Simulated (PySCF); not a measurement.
Intended: H3F2NOSi, singlet, geometry from GFN2-xTB, CAMB3LYP/6-31G, TDA run with PySCF.

PySCF was given this input:
```python
from pyscf import gto, scf, dft, tdscf

mol = gto.Mole()
mol.atom = '''
    N     1.694964   -0.127506    0.066735
    Si    0.005981    0.024610    0.001410
    O    -0.551496    1.532557    0.048215
    F    -0.636562   -0.816800    1.196064
    F    -0.527303   -0.700747   -1.316649
    H     2.246062    0.134659   -0.732021
    H     2.177530    0.082017    0.923296
    H    -1.485325    1.728793    0.021384
'''
mol.basis = 'sto-3g'
mol.charge = 0
mol.spin = 0
mol.verbose = 3
mol.build()

mf = dft.RKS(mol)
mf.xc = 'camb3lyp'
mf.kernel()
td = mf.TDA()
td.nstates = 5
td.kernel()
td.analyze()
```

It wrote (shortened):

```
converged SCF energy = -612.813602223671
Excitation energies (eV)
[10.06678655 10.07073574 10.57205758 10.69370674 10.75968429]

** Singlet excitation energies and oscillator strengths **
Excited State   1:     10.06679 eV    123.16 nm  f=0.0099
Excited State   2:     10.07074 eV    123.11 nm  f=0.0038
Excited State   3:     10.57206 eV    117.28 nm  f=0.0195
Excited State   4:     10.69371 eV    115.94 nm  f=0.0019
Excited State   5:     10.75968 eV    115.23 nm  f=0.0030
```

Diagnose this run.

A minimal basis was used for excited states. The run ends without an error and gives excitation energies of 10.07, 10.07, 10.57, 10.69, 10.76 eV, where the correct input gives 7.59, 9.08, 9.21, 9.34, 9.64 eV. Mend: 6-31G.
```diff
 '''
-mol.basis = 'sto-3g'
+mol.basis = '6-31g'
 mol.charge = 0
```
